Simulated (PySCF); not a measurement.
BAt at RHF-CCSD

Computed with RHF-CCSD; PySCF, scalar-relativistic core potentials, basis sets B aug-cc-pVDZ, At aug-cc-pVDZ-PP with ECP60.

* state: ¹Σ⁺ (singlet), closed shell
* bond length: 2.259 Å
* harmonic wavenumber: 527 cm⁻¹
* force constant: 1.71 mdyn/Å
* rotational constant Be: 0.3158 cm⁻¹
* anharmonicity ωexe: 2.48 cm⁻¹
* vibration–rotation constant αe: 0.00229 cm⁻¹
* well depth De to B + At: 3.00 eV
* dissociation energy D0: 2.97 eV

Correlated steps freeze 5 core orbitals. Correlated levels converge slowly with the basis: in double zeta they bind strong bonds too weakly, by up to about 1 eV, and carry superposition errors of some tenths. Spin–orbit coupling is left out, which matters for elements this heavy, above all for dissociation energies. Where the molecule has an RHF reference, its open-shell atoms are computed with UHF.
